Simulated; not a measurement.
**Ligand exchange: BH(CH3)(SH) + SiH(SH)3 → B(CH3)(SH)2 + SiH2(SH)2**

Species: BH(CH3)(SH), singlet; SiH(SH)3, singlet; B(CH3)(SH)2, singlet; SiH2(SH)2, singlet. The partners trade H for SH: B–H and Si–SH bonds give way to B–SH and Si–H.

Shapes, held fixed at every level: PBE0-D4/def2-TZVP. Flexible molecules stand in one conformer, not always the lowest. Programs: an electronic-structure code. Electronic energies: no zero-point or thermal term.

```csv
level,kind,ΔE (kJ/mol),less CCSD(T)/CBS estimate,core time (sum over the molecules)
HF/def2-TZVPP,Hartree–Fock,-11.3,-1.2,–
PBE-D4/def2-TZVPP,GGA,-11.4,-1.3,34 s
r2SCAN-D4/def2-TZVPP,meta-GGA,-11.9,-1.8,53 s
B3LYP-D4/def2-TZVPP,global hybrid,-10.1,0.0,68 s
PBE0-D4/def2-TZVPP,global hybrid,-11.0,-0.9,36 s
MP2/def2-TZVPP,perturbation theory,-12.7,-2.6,–
CCSD(T)/CBS estimate,coupled cluster or CI,-10.1,0.0,11 min
```

The highest level, CCSD(T)/CBS estimate, gives ΔE = -10.1 kJ/mol; the levels span -12.7 to -10.1. The column of differences is taken from that level and isn't an error. No measured value is set beside it here. The CBS estimate extrapolates MP2 from def2-TZVPP and def2-QZVPP and adds CCSD(T) − MP2 in the triple-zeta set, cores frozen. Core time is wall time times threads, on shared x86 and Arm servers, and rough.

Timing: 23 of the runs behind this (inputs of 7 to 9 atoms) took 2 s to 4.6 min of wall time each (median 6.5 s), on 2 threads of AMD EPYC 7R13 (where recorded), plus one NVIDIA H100 GPU for one of the runs. Some hosts and some GPUs were shared, and the program was a development build.
